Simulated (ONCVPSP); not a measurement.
## Building the ONCV potential for oxygen (O) (revPBE, scalar-relativistic).

ONCVPSP 4.0.1 input, shortened (lines: element, Z, core and valence counts, functional; n l f; lmax; l rc ep ncon nbas qcut; lloc lpopt rc5 dvloc0; l nproj debl; icmod fcfact rcfact), revPBE, scalar-relativistic:

```
  O 8.00    1    2  -102130      upf
    1    0    2.00
    2    0    2.00
    2    1    1.00
    2
    0    0.55    0.00    4    7    9.60
    1    1.20    0.00    4    8   13.50
    2    1.30    0.13    4    7    7.50
    4    5    0.45    0.00
    0    2    2.40
    1    2    3.60
    2    2    2.80
    0    0.00    0.00
```

Question: Does this generation succeed?

Answer: No. ONCVPSP 4.0.1 stopped with "optimize: ERROR ps0norm > uunorm, code will stop": the continuity conditions at rc already need more norm inside rc than the all-electron wave has, so norm conservation cannot be met. It happened in the s channel.

The ONCVPSP run behind this lasted 0.24 s of wall time on one thread (processor not recorded).
